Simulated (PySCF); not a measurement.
Computed vibrations of [Ac(CO)]3+

[Ac(CO)]3+ (singlet). PySCF 2.14.0, RKS PBE0, Ac Stuttgart RSC 1997 with ECP60, C def2-SVP, O def2-SVP; non-relativistic Hamiltonian with scalar-relativistic core potentials where named; density fitting; no spin-orbit coupling. Central differences of gradients.

```xyz
3

Ac    0.0000    0.0000   -0.3788
C     0.0000    0.0000    2.4366
O     0.0000    0.0000    3.5485
```

Run from Python with OMP_NUM_THREADS=2. Where DIIS fails, smearing, a level shift and second-order steps follow.
It took 30 s on 2 threads of Arm Neoverse V2 (shared host).

Q: What are the harmonic wavenumbers and infrared intensities?

A: Modes are labelled in C∞v; negative numbers are unstable modes, those under 60 cm⁻¹ near the noise; a finer grid moves soft modes by up to 10 cm⁻¹.
| cm⁻¹ | km/mol | symmetry |
| --- | --- | --- |
| 227 | 10.5 | σ+ |
| 248 | 0.0 | π |
| 248 | 0.0 | π |
| 2410 | 0.0 | σ+ |

Q: Is this a minimum?

A: Yes. Ideal gas at 298.15 K and 1 bar: S = 277.3 J/(mol K), Cp = 51.4 J/(mol K), H − H(0 K) = 12.6 kJ/mol (rigid rotor, harmonic modes, spin degeneracy alone).
